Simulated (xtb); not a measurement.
The xtb input:
```
$ xtb mol.xyz --gfn 2 --opt vtight --json

# file mol.xyz
5

I     -1.83875866     0.90810105    -0.03273834
C     -0.00114024    -0.21921503    -0.03991339
I      1.79332612     0.87382826    -0.06089930
H     -0.01807705    -0.81101217     0.89753093
H     -0.02606909    -0.86562964    -0.90227504
```

What total energy at the end of the optimisation does GFN2-xTB in xtb give?

-10.7650 Eh

Estimate the dipole moment that GFN2-xTB returns for this input.

3.14 D

What HOMO-LUMO gap does GFN2-xTB give?

3.89 eV
